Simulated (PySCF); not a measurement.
PySCF input (CCSD(T)/cc-pVDZ):

```python
from pyscf import gto, scf, mp, cc as ccmod

mol = gto.M(
    atom='''
    S     0.08993919    0.00028549   -0.00039191
    H    -1.22735214   -0.00389597    0.00534821
    H    -0.05803831    1.64023734    0.02031799
    H    -0.04779913   -1.64057330   -0.01985680
    H    -0.04570696   -0.02023278    1.64062832
    H    -0.06013048    0.01989682   -1.64016714
    ''',
    basis='cc-pvdz',
    charge=-1,
    spin=0,
    verbose=4,
)

mf = scf.RHF(mol)
mf.conv_tol = 1e-10
mf.max_cycle = 100
mf.kernel()
mp2 = mp.MP2(mf, frozen=5).run()
cc = ccmod.CCSD(mf, frozen=5)
cc.max_cycle = 100
cc.kernel()
et = cc.ccsd_t()
print(f'E(CCSD(T)) = {cc.e_tot + et:.9f}')
```

Output:

```
PySCF version 2.14.0

[INPUT] verbose = 4
[INPUT] num. atoms = 6
[INPUT] num. electrons = 22
[INPUT] charge = -1
[INPUT] spin (= nelec alpha-beta = 2S) = 0
[INPUT] symmetry False subgroup None
[INPUT] Mole.unit = angstrom
[INPUT] Symbol           X                Y                Z      unit          X                Y                Z       unit  Magmom
[INPUT]  1 S      0.089939190000   0.000285490000  -0.000391910000 AA    0.169960436965   0.000539497911  -0.000740602565 Bohr   0.0
[INPUT]  2 H     -1.227352140000  -0.003895970000   0.005348210000 AA   -2.319359402999  -0.007362316290   0.010106652157 Bohr   0.0
[INPUT]  3 H     -0.058038310000   1.640237340000   0.020317990000 AA   -0.109676510633   3.099599351885   0.038395436502 Bohr   0.0
[INPUT]  4 H     -0.047799130000  -1.640573300000  -0.019856800000 AA   -0.090327264692  -3.100234224274  -0.037523913710 Bohr   0.0
[INPUT]  5 H     -0.045706960000  -0.020232780000   1.640628320000 AA   -0.086373636386  -0.038234412939   3.100338197005 Bohr   0.0
[INPUT]  6 H     -0.060130480000   0.019896820000  -1.640167140000 AA   -0.113630138939   0.037599540550  -3.099466693111 Bohr   0.0

nuclear repulsion = 29.2776365345631
number of shells = 20
number of NR pGTOs = 76
number of NR cGTOs = 43
basis = cc-pvdz
ecp = {}

******** <class 'pyscf.scf.hf.RHF'> ********
method = RHF
initial guess = minao
damping factor = 0
level_shift factor = 0
DIIS = <class 'pyscf.scf.diis.CDIIS'>
diis_start_cycle = 1
diis_space = 8
diis_damp = 0
SCF conv_tol = 1e-10
SCF conv_tol_grad = None
SCF max_cycles = 100
direct_scf = True
direct_scf_tol = 1e-13
Set gradient conv threshold to 1e-05
Initial guess from minao.
init E= -399.929102052643
  HOMO = -0.115139151813378  LUMO = 0.104386615971023  gap/eV = 5.97360
cycle= 1 E= -400.122057863937  delta_E= -0.193  |g|= 0.201  |ddm|= 2.67
  HOMO = -0.0215656906799677  LUMO = 0.332514164861857  gap/eV = 9.63500
cycle= 2 E= -400.141356978662  delta_E= -0.0193  |g|= 0.0519  |ddm|= 0.357
  HOMO = -0.0350467856485683  LUMO = 0.339073756134053  gap/eV = 10.18034
cycle= 3 E= -400.142782271838  delta_E= -0.00143  |g|= 0.0147  |ddm|= 0.121
  HOMO = -0.0340055577323222  LUMO = 0.339238326637564  gap/eV = 10.15648
cycle= 4 E= -400.142935849668  delta_E= -0.000154  |g|= 0.00472  |ddm|= 0.0393
  HOMO = -0.0348059538977088  LUMO = 0.338446446883971  gap/eV = 10.15672
cycle= 5 E= -400.142958232601  delta_E= -2.24e-05  |g|= 0.00183  |ddm|= 0.0304
  HOMO = -0.0345293979366108  LUMO = 0.338782260687952  gap/eV = 10.15833
cycle= 6 E= -400.142963394972  delta_E= -5.16e-06  |g|= 0.0007  |ddm|= 0.0151
  HOMO = -0.0345750844061929  LUMO = 0.338778519078263  gap/eV = 10.15947
cycle= 7 E= -400.142964599659  delta_E= -1.2e-06  |g|= 0.000144  |ddm|= 0.011
  HOMO = -0.0345598025313358  LUMO = 0.338787788778285  gap/eV = 10.15931
cycle= 8 E= -400.142964638058  delta_E= -3.84e-08  |g|= 1.93e-05  |ddm|= 0.00192
  HOMO = -0.0345572565316301  LUMO = 0.338792875813489  gap/eV = 10.15937
cycle= 9 E= -400.142964638568  delta_E= -5.1e-10  |g|= 2.23e-06  |ddm|= 0.000179
  HOMO = -0.0345570705094902  LUMO = 0.338793191930585  gap/eV = 10.15938
cycle= 10 E= -400.142964638572  delta_E= -3.98e-12  |g|= 3.56e-07  |ddm|= 1.97e-05
  HOMO = -0.0345571138604277  LUMO = 0.338793162217411  gap/eV = 10.15938
Extra cycle  E= -400.142964638573  delta_E= -1.36e-12  |g|= 1.2e-07  |ddm|= 1.94e-06
converged SCF energy = -400.142964638573

******** <class 'pyscf.mp.mp2.RMP2'> ********
nocc = 6, nmo = 38
frozen orbitals 5
E(RMP2) = -400.369511153683  E_corr = -0.226546515109991
E(SCS-RMP2) = -400.378122315433  E_corr = -0.235157676859821
E_corr(same-spin) = -0.0423440091601943
E_corr(oppo-spin) = -0.184202505949797

******** <class 'pyscf.cc.ccsd.CCSD'> ********
CC2 = 0
CCSD nocc = 6, nmo = 38
frozen orbitals 5
max_cycle = 100
direct = 0
conv_tol = 1e-07
conv_tol_normt = 1e-05
diis_space = 6
diis_start_cycle = 0
diis_start_energy_diff = 1e+09
Init t2, MP2 energy = -400.369511153798  E_corr(MP2) -0.226546515224531
Init E_corr(CCSD) = -0.226546515224541
cycle = 1  E_corr(CCSD) = -0.250953361451264  dE = -0.0244068462  norm(t1,t2) = 0.0596023
cycle = 2  E_corr(CCSD) = -0.259503720347161  dE = -0.0085503589  norm(t1,t2) = 0.0253644
cycle = 3  E_corr(CCSD) = -0.263600166122524  dE = -0.00409644578  norm(t1,t2) = 0.0132738
cycle = 4  E_corr(CCSD) = -0.264347821632259  dE = -0.00074765551  norm(t1,t2) = 0.00411631
cycle = 5  E_corr(CCSD) = -0.264051137766706  dE = 0.000296683866  norm(t1,t2) = 0.00193105
cycle = 6  E_corr(CCSD) = -0.264088251501398  dE = -3.71137347e-05  norm(t1,t2) = 0.000747389
cycle = 7  E_corr(CCSD) = -0.264086062939366  dE = 2.18856203e-06  norm(t1,t2) = 0.000203928
cycle = 8  E_corr(CCSD) = -0.264085296784501  dE = 7.66154865e-07  norm(t1,t2) = 5.45824e-05
cycle = 9  E_corr(CCSD) = -0.264085368710028  dE = -7.19255271e-08  norm(t1,t2) = 1.25754e-05
cycle = 10  E_corr(CCSD) = -0.264085507405255  dE = -1.38695228e-07  norm(t1,t2) = 2.745e-06
cycle = 11  E_corr(CCSD) = -0.26408543863835  dE = 6.87669054e-08  norm(t1,t2) = 7.15388e-07
CCSD converged
E(CCSD) = -400.4070500772117  E_corr = -0.26408543863835
CCSD(T) correction = -0.00917562017562558
E(CCSD(T)) = -400.416225697
```

Whether it binds its extra electron was not tested at this geometry.
